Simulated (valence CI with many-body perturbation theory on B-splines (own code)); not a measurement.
# Ac65+: magnetic and hyperfine properties of the levels

Computed by configuration interaction combined with many-body perturbation theory (CI+MBPT): six valence electrons over a frozen Dirac-Fock core [Ar], a basis of 7 s, 7 p, 8 d, 6 f, 4 g, 1 h functions for each j, with the one-electron correlation potential Σ1, the two-electron term Σ2, the three-electron term Σ3, Breit, model QED; selected CI, second order for the rest, scaled by the run's own slope (own B-spline code, finite nucleus).

The last digits are not significant, and no measured levels were compared; by estimate large intervals hold to a few tenths of a per cent, small ones and those within an open d or f shell to about a per cent. Core correlation moves these levels by up to 20000 cm⁻¹, and in measured spectra 5 to 20 % of such shifts remained as error; rates that hang on mixing are uncertain with them. Among the levels kept, up to 810 cm⁻¹ of a level comes from second order outside the variational space, and about a tenth of that is noise between levels of different J, which matters for small intervals. The list stops below the first excitations out of the core. Only levels of the ground parity were solved; by the run's estimate the other parity begins above the list, which can be wrong where configurations are misplaced.

A/g_I is the dipole constant over the nuclear g factor μ/I (μ in nuclear magnetons, uniformly magnetised nucleus), B/Q the quadrupole constant per barn. Both hold the static response of the core; the bare values leave it out. Large factors of s and p1/2 electrons are usually good to 5 to 10 %; those of open d and f shells near neutrality can be off by tens of per cent, and small factors of p3/2, d and f electrons come from cancelling terms and can be off by a factor of two or in sign, in half-filled shells by more. B is blank for J = 1/2, where it vanishes, and for nearly pure S terms. Energies count from the lowest level. Levels with J = 0 are left out.

Levels are named by their leading jj configuration (3d3/2^4 stands for four electrons in 3d with j = 3/2), which in mixed levels can hold well under half, so a name can repeat and another be missing. Letters in brackets count levels of one name in rising energy.

| Level | E (cm⁻¹) | g | A/g_I (MHz) | A/g_I bare | B/Q (MHz/b) | B/Q bare |
| --- | --- | --- | --- | --- | --- | --- |
| (3d3/2^4 3d5/2^2) J=4 | 0 | 1.207 | 73300 | 74900 | 128000 | 129000 |
| (3d3/2^4 3d5/2^2) J=2 | 86284 | 1.223 | 72200 | 74000 | -83500 | -83700 |
| (3d3/2^3 3d5/2^3) J=3 [a] | 1293400 | 1.301 | 45900 | 48100 | -862 | -1080 |
| (3d3/2^3 3d5/2^3) J=4 [a] | 1294800 | 1.177 | 76100 | 77500 | 118000 | 119000 |
| (3d3/2^3 3d5/2^3) J=1 [a] | 1347100 | 1.212 | 79900 | 81600 | -47300 | -47200 |
| (3d3/2^3 3d5/2^3) J=6 | 1365300 | 1.088 | 106000 | 107000 | -138000 | -139000 |
| (3d3/2^3 3d5/2^3) J=5 | 1370200 | 1.120 | 94000 | 95100 | 69500 | 70000 |
| (3d3/2^3 3d5/2^3) J=2 [a] | 1451500 | 0.997 | 128000 | 128000 | -94000 | -94100 |
| (3d3/2^3 3d5/2^3) J=3 [b] | 1466200 | 1.063 | 112000 | 113000 | 8640 | 8290 |
| (3d3/2^3 3d5/2^3) J=4 [b] | 1611800 | 1.044 | 118000 | 119000 | -120000 | -121000 |
| (3d3/2^3 3d5/2^3) J=1 [b] | 1627900 | 1.267 | 38700 | 40500 | 95800 | 96100 |
| (3d3/2^3 3d5/2^3) J=2 [b] | 1632700 | 1.109 | 97900 | 98900 | 186000 | 187000 |
| (3d3/2^3 3d5/2^3) J=3 [c] | 1633200 | 1.049 | 117000 | 118000 | -154000 | -154000 |
| (3d3/2^2 3d5/2^4) J=2 | 2636200 | 1.410 | 9150 | 11800 | -43500 | -43700 |

Take the isotope of mass number 227, with I = 3/2, μ = 1.1 μN and Q = 1.74 b. What is the hyperfine structure of (3d3/2^3 3d5/2^3) J=4 [a]?

From the table A = 55800 MHz, B = 205000 MHz. Shifts from the centre of gravity in MHz: F = 5/2: -318000, F = 7/2: -263000, F = 9/2: -61800, F = 11/2: 386000.

Timing: the run behind this took 3.3 min of wall time on one thread of Intel Xeon at 2.3 GHz. The host was shared, so the time is rough.
